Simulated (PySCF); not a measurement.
# Computed properties of B(H)2(Me)(SH2) (CH₇BS), SMILES BC.S (of its parts, which are bonded in the computed structure), neutral, multiplicity 1

B(H)2(Me)(SH2) (CH7BS), SMILES CB.S (of its parts, which are bonded in the computed structure), neutral, multiplicity 1. Geometry optimised at PBE0-D3(BJ)/def2-SVP. Other conformers were not sampled. All values are computed for the isolated molecule unless a solvent is named; none is compared with measurement here.

**Structure.** The optimised structure has Cs symmetry. All 24 harmonic modes at PBE0-D3(BJ)/def2-SVP (PySCF) are real, so it is a minimum.

**Vibrations.** The strongest infrared lines (harmonic, unscaled, degenerate partners summed) lie at 1071 cm⁻¹ (178 km/mol, H 77 %, B 19 %), 2523 cm⁻¹ (141 km/mol, H 89 %, B 11 %), 2468 cm⁻¹ (115 km/mol, H 94 %). The softest mode is at 204 cm⁻¹ and the zero-point energy is 48.2 kcal/mol.

**Electronic structure.** ωB97X/def2-TZVPD (PySCF) places the frontier levels at -10.57 and 1.04 eV, a gap of 11.61 eV, and gives a dipole moment of 3.52 D and a mean polarisability of 55.1 bohr³.

**Excitations.** TDA-ωB97X/def2-SVPD (PySCF) has S1 at 7.11 eV (174 nm, f = 0.001, dark); the most intense of the 10 singlets computed lies at 8.87 eV (f = 0.44). T1 (TDA) is at 6.62 eV, 0.49 eV under S1. No vertical singlet excitation falls in the visible range (under 3.1 eV).

**NMR.** GIAO shifts at HF/pcSseg-1 (PySCF) (non-relativistic, atoms alike by connectivity averaged): ¹³C at 9.1 ppm against TMS; ¹H from 0.5 to 3.1 ppm against TMS; ¹¹B at -23.1 ppm against BF3.
